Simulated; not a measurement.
Reactions of CH8BNOSi, SMILES `BN[SiH2]OC`.

Program: an electronic-structure code. Geometries: PBE0-D4/def2-TZVP. ΔE: electronic, gas phase. CBS: MP2 limit from def2 TZ/QZ plus the TZ coupled-cluster correction, frozen cores. This one scheme is used for every species. Functionals use def2-TZVPP. No spin–orbit coupling; open shells (•) take unrestricted orbitals. For Br, Ga, Ge outer-core shells are correlated without core-valence functions, which leaves a few kJ/mol of doubt a bond. Scalar relativity is left out up to krypton. One conformer a species, not always the lowest.

| reaction | ωB97M-V (kJ/mol) | B2PLYP (kJ/mol) | ωB97X-V (kJ/mol) | PBE-D4 (kJ/mol) | CCSD(T)/CBS(def2) (kJ/mol) |
| --- | --- | --- | --- | --- | --- |
| `BN[SiH2]OC` + HBr → `BBr` + `CO[SiH2]N` | 49 | 47 | 47 | 46 | 44 |
| `BN[SiH2]OC` → `BN[SiH3]` + `C=O` | 211 | 200 | 212 | 201 | 211 |
| `BN[SiH2]OC` + `[OH][Ge]([F])([F])[F]` → `C[O][Ge]([F])([F])[F]` + `BN[SiH2]O` | -3 | -3 | -3 | -3 | -4 |
| `BN[SiH2]OC` + `N=CCl` → `B/N=C\Cl` + `CO[SiH2]N` | 13 | 9 | 15 | -2 | 16 |
| `BN[SiH2]OC` + H–F → `BN[SiH2]F` + CH₃OH | -46 | -48 | -47 | -44 | -43 |
| `BN[SiH2]OC` → `[BH2]`• + `CO[SiH2][NH]`• | 635 | 617 | 626 | 620 | 632 |
| `BN[SiH2]OC` + `N[SiH3]` → `BN[SiH3]` + `CO[SiH2]N` | -8 | -8 | -8 | -9 | -8 |
| `BN[SiH2]OC` + `[SiH3][GaH][SH]` → `B[S][GaH][SiH3]` + `CO[SiH2]N` | 52 | 54 | 51 | 47 | 49 |
| `BN[SiH2]OC` + H₂ → `CO[SiH3]` + `BN` | 35 | 30 | 32 | 30 | 38 |
| `BN[SiH2]OC` + `CC(N)=O` → `BNC(C)=O` + `CO[SiH2]N` | 17 | 18 | 17 | 20 | 15 |

Largest T1 diagnostic: 0.015, for `C=O`.

Wall times of runs on species here (2 to 13 atoms): PBE-D4/def2-TZVPP single point (24 runs), 0.1 to 17 s each on 2 to 4 threads; PBE0-D4/def2-TZVP vibrational analysis (20 runs), 0.15 s to 2.4 min each on 2 to 4 threads, plus one NVIDIA H100 GPU for one of the runs. They ran on various AMD EPYC, Arm Neoverse and Intel Xeon processors (where recorded). Some hosts and some GPUs were shared, and the program was a development build.
